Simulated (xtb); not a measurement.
trisilane (H$_{8}$Si$_{3}$), singlet, from a rough starting geometry.

The xtb input:
```
$ xtb mol.xyz --gfn 2 --opt vtight --json

# file mol.xyz
11

Si     1.80976089     0.69939279    -0.05805818
Si     0.12722432    -0.92844942    -0.10060719
Si    -1.98668860    -0.11063709     0.10203179
H      3.20138313     0.25858572    -0.10540651
H      1.70196997     1.71079695    -1.11715551
H      1.81689206     1.47996292     1.21930040
H      0.40441258    -1.88517235     0.93286141
H      0.23661881    -1.69461623    -1.33955230
H     -2.28531188     0.87115174    -0.91228000
H     -2.14050442     0.62379665     1.39121405
H     -3.06168918    -1.06677154     0.04963566
```

Question: What total energy at the end of the optimisation does GFN2-xTB run with xtb give?

Answer: -9.2358 Eh

Question: What is the computed HOMO-LUMO gap (GFN2-xTB)?

Answer: 3.96 eV

Question: What dipole moment does GFN2-xTB give?

Answer: 0.17 D
